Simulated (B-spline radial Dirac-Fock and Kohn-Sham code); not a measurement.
# X-ray scattering factor of Hs⁶⁷⁺

System: the Hs⁶⁷⁺ ion in the configuration [Kr] 4d5 (predicted ground configuration).

Input file task.json (cfg lists n, l and occupation; rrms is the nuclear radius in fm):

```json
{"items": [{
  "Z": 108,
  "q": 67,
  "cfg": [[1, 0, 2], [2, 0, 2], [2, 1, 6], [3, 0, 2], [3, 1, 6], [3, 2, 10], [4, 0, 2], [4, 1, 6], [4, 2, 5]],
  "A": 269,
  "rrms": 5.9666,
  "do": ["scatter"],
  "s": [0.0, 0.05, 0.1, 0.15, 0.2, 0.25, 0.3, 0.35, 0.4, 0.45, 0.5, 0.6, 0.7, 0.8, 0.9, 1.0, 1.1, 1.2, 1.4, 1.6, 1.8, 2.0, 2.5, 3.0, 3.5, 4.0, 5.0, 6.0],
  "pz": [0, 0.1, 0.15, 0.22, 0.32, 0.46, 0.68, 1.0, 1.5, 2.1, 3.2, 4.6, 6.8, 10.0, 15.0, 21.0, 31.0, 46.0, 68.0, 99.0, 150.0],
  "hv_scatter": [2000, 5000, 20000, 30000, 50000, 100000, 500000, 1000000]
}]}
```

Launch: `python xray_run.py task.json out`

Method: configuration-average Dirac-Fock orbitals. Computed with a radial finite-basis atomic code. f₀ is the Fourier transform of the spherical electron density, S the Waller-Hartree incoherent function, and s = sin θ/λ. The electron scattering factor follows from the Mott-Bethe formula f_e = 0.023934 Å⁻¹·(Z − f₀)/s².

```tsv
s (Å⁻¹)	f₀	S	f_e (Å)
0	41.000	0.000	–
0.05	40.978	0.019	641.637
0.1	40.914	0.077	160.564
0.15	40.807	0.172	71.476
0.2	40.658	0.305	40.294
0.25	40.467	0.473	25.861
0.3	40.236	0.676	18.021
0.35	39.966	0.912	13.292
0.4	39.659	1.178	10.223
0.45	39.315	1.474	8.118
0.5	38.936	1.795	6.612
0.6	38.084	2.509	4.648
0.7	37.117	3.300	3.462
0.8	36.054	4.148	2.691
0.9	34.914	5.035	2.160
1	33.716	5.944	1.778
1.1	32.478	6.860	1.494
1.2	31.219	7.773	1.276
1.4	28.704	9.557	0.968
1.6	26.287	11.255	0.764
1.8	24.050	12.856	0.620
2	22.042	14.361	0.514
2.5	18.087	17.728	0.344
3	15.366	20.529	0.246
3.5	13.349	22.801	0.185
4	11.655	24.673	0.144
5	8.809	27.709	0.095
6	6.810	30.140	0.067
```

f₀ starts at the number of electrons, 41, and has fallen to half at s ≈ 2.19 Å⁻¹. The sum of ⟨r²⟩ over the electrons is 1.170 bohr². For an ion f_e diverges as s goes to zero, because of the net charge.
